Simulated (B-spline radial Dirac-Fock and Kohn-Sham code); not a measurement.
**Run log: Cm**

ΔSCF core binding energies without Breit or QED terms, calculated with a radial atomic solver. Keys: rel is the Hamiltonian (dirac, or spin-free x2c and nr, where L3 and M5 stand for the whole 2p and 3d shells), method is hf or an exchange,correlation pair (spin-unpolarised, also for the hole states), nuc the nuclear model, radius_factor scales its radius, rmax is the box in bohr, h the logarithmic mesh step, order the B-spline order, points the quadrature points per cell, c_factor scales the speed of light, and damp, ndamp, maxit and tol steer the iteration. The run stops when the commutator error falls below 10·tol·max(1, Z/10), or the numerical noise floor, and the energy has settled to about 1e-8 Ha; the virial ratio is −V/T.

Input (task.json):

```json
{"items": [{"Z": 96, "q": 0, "cfg": [[1, 0, 2], [2, 0, 2], [2, 1, 6], [3, 0, 2], [3, 1, 6], [3, 2, 10], [4, 0, 2], [4, 1, 6], [4, 2, 10], [4, 3, 14], [5, 0, 2], [5, 1, 6], [5, 2, 10], [5, 3, 7], [6, 0, 2], [6, 1, 6], [6, 2, 1], [7, 0, 2]], "A": 247, "rrms": 5.8153, "do": "settings", "holes": ["K", "L3", "M5"],
  "settings": [{"rel": "dirac", "method": "hf", "nuc": "fermi", "radius_factor": 1.0, "rmax": 45.0, "h": 0.22, "order": 8, "points": 10, "c_factor": 1.0, "maxit": 60, "damp": 0.5, "ndamp": 3, "tol": 1e-08}]}]}
```

Command: `python xray2_run.py task.json out`

Ground-state iterations:

```
iter   energy (Ha)        error
   1   -31302.40826545  3.24e+00
   2   -31315.38692358  5.42e-01
   3   -31323.49623141  1.45e-01
   4   -31324.31762268  5.80e-02
   5   -31324.45617289  2.11e-02
   6   -31324.48039554  8.20e-03
   7   -31324.48312361  2.53e-03
   8   -31324.48383352  1.45e-03
   9   -31324.48401634  2.22e-04
  10   -31324.48402397  4.78e-05
  11   -31324.48402431  5.48e-06
  12   -31324.48402432  8.11e-07
```

The ground state converged in 12 iterations, with total energy -31324.48402 Ha, virial ratio 1.79877 and highest orbital energy -4.81 eV. ΔSCF binding energies: K (1s) 129094.1 eV, L3 (2p3/2) 19045.6 eV, M5 (3d5/2) 4027.3 eV.
